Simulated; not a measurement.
Reactions of `[F][SnH3]`.

Computed with an electronic-structure code on PBE0-D4/def2-TZVP structures; ΔE is electronic, products minus reactants. CCSD(T)/CBS is the MP2 limit (def2-TZVPP, def2-QZVPP) plus CCSD(T) − MP2 in def2-TZVPP, frozen cores. This one scheme is used for every species, atoms too. Functionals use def2-TZVPP. No spin–orbit coupling; open shells (•) take unrestricted orbitals. Spin–orbit coupling would lower the free atoms: a little for Cl. def2 core potentials past Kr. Bonds to Sn are less sure, by a few kJ/mol each and by 10 to 20 or more in all where they break to atoms, as the def2 sets lack core-valence functions. Each species was taken in one conformer, which may not be the lowest.

```
                                                     reaction  PBE0-D4 (kJ/mol)
       `[F][SnH3]` + `F[SiH](F)F` → `F[Si](F)(F)[SnH3]` + H–F                29
                       `[F][SnH3]` + Cl• → `[F][SnH2]`• + HCl              -122
                    `[F][SnH3]` + `FCS` → `FC[S][SnH3]` + H–F                -9
                         `[F][SnH3]` + H• → `[F][SnH2]`• + H₂              -120
                `[F][SnH3]` + `[SiH3]`• → `[F][SnH2]`• + SiH₄               -67
`[F][SnH3]` + `O[SiH2][SiH3]` → `[SiH3][SiH2][O][SnH3]` + H–F                19
                    `[F][SnH3]` + `OCF` → `FC[O][SnH3]` + H–F                33
                    `[F][SnH3]` + `OCS` → `SC[O][SnH3]` + H–F                17
```

(1) Give the CCSD(T)/CBS values in the same order. (An estimate is asked.)

Largest T1 diagnostic: 0.017, for `[F][SnH2]`•.

## Answers

(1) The program gave: 40, -110, -9, -120, -67, 10, 25, 12 kJ/mol.

Wall times of runs on species here (2 to 12 atoms): PBE0-D4/def2-TZVPP single point (17 runs), 0.05 to 4.2 s each; PBE0-D4/def2-TZVP vibrational analysis (14 runs), 0.15 s to 1.9 min each. They ran on 2 to 4 threads of various AMD EPYC, Arm Neoverse and Intel Xeon processors (where recorded). Some hosts were shared, so the times are rough. The program was a development build.
